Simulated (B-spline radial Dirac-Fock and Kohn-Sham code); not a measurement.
The computed values come from a radial B-spline solver: Dirac-Fock ΔSCF + Breit + QED. Electron correlation is not included.

Q: An atom or ion in its tabulated ground configuration has these computed binding energies (the last is its least bound level). Which is it?

| level | binding energy (eV) |
| --- | --- |
| K | 10281.1 |
| L1 | 1800.1 |
| L2 | 1647.8 |
| L3 | 1624.0 |
| M1 | 617.8 |
| M2,3 | 572.0 |

A: Zn¹⁶⁺: Z = 30 with 14 electrons, [Ne] 3s2 3p2. The hydrogen-like estimate √(E/Ry) = 27.5 for the K level lies 2.5 below Z; the outermost level, at 572.0 eV, points to the charge.

Q: An atom or ion in its tabulated ground configuration has these computed binding energies (the last is its least bound level). Which is it?

```
level  binding energy (eV)
   1s             117385.6
   2s              23551.0
   3s               7312.7
3d3/2               5487.9
4p1/2               2876.4
4d3/2               2347.3
   4f               1979.9
```

A: U⁴²⁺: Z = 92 with 50 electrons, [Kr] 4d10 4f4. The hydrogen-like estimate √(E/Ry) = 92.9 for the K level lies 0.9 above Z (screening lowers it, relativity raises it); the outermost level, at 1979.9 eV, points to the charge.

Q: An atom or ion in its tabulated ground configuration has these computed binding energies (the last is its least bound level). Which is it?

```
level  binding energy (eV)
    K             136049.7
   L1              27120.2
   M3               6196.1
   M5               5323.6
   N1               2852.3
   N6               1565.1
 O2,3               1189.1
```

A: Cf³⁴⁺: Z = 98 with 64 electrons, [Kr] 4d10 4f14 5s2 5p2. The hydrogen-like estimate √(E/Ry) = 100.0 for the K level lies 2.0 above Z (screening lowers it, relativity raises it); the outermost level, at 1189.1 eV, points to the charge.

Q: An atom or ion in its tabulated ground configuration has these computed binding energies (the last is its least bound level). Which is it?

```csv
level,binding energy (eV)
K,29253.4
L2,4210.9
L3,3983.4
M2,813.0
N2,154.6
N4,76.15
N5,75.09
```

A: Sn⁴⁺: Z = 50 with 46 electrons, [Kr] 4d10. The hydrogen-like estimate √(E/Ry) = 46.4 for the K level lies 3.6 below Z (screening lowers it, relativity raises it); the outermost level, at 75.09 eV, points to the charge.
